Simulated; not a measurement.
Rb IV, 34 electrons, occupied as [Ar] 3d10 4s2 4p3 5s1 (not the ground configuration).

Method: scalar-relativistic Kohn-Sham, OLYP, spin-unpolarised, spherical densities, finite nucleus; Fermi nuclear charge, rms radius 4.2036 fm; computed with a radial shooting solver on a logarithmic mesh with Libxc functionals.

Energy parts (hartree):
total: -2978.78679
kinetic: 3050.91320
electron-nucleus: -7127.32291
Hartree: 1198.23964
exchange-correlation: -100.61673

Orbitals (lengths in bohr, moments of r in powers of bohr; <r^-3> diverges for s and p1/2):
orbital  occ.  eigenvalue (hartree)      <r>   <1/r>  <r^-3>
1s          2             -554.0415  0.04030   37.87       -
2s          2             -75.47992   0.1778   8.434       -
2p          6             -67.11311   0.1551   8.241    1644
3s          2             -12.55913   0.5097   2.812       -
3p          6              -9.87104   0.5174   2.660   250.2
3d         10              -5.42638   0.5213   2.402   31.25
4s          2              -2.55185    1.366  0.9804       -
4p          3              -1.89707    1.528  0.8655   31.65
5s          1              -0.85023    3.177  0.4136       -

The highest occupied level is 5s at -23.136 eV. Summed over all electrons, <r^2> = 29.52 bohr^2, which gives a Langevin (diamagnetic) susceptibility term of -23.4 x 10^-6 cm^3/mol. The density falls to 0.001 e/bohr^3 at r = 4.15 bohr.

The calculation behind this took 0.12 s of wall time on one thread (processor not recorded).
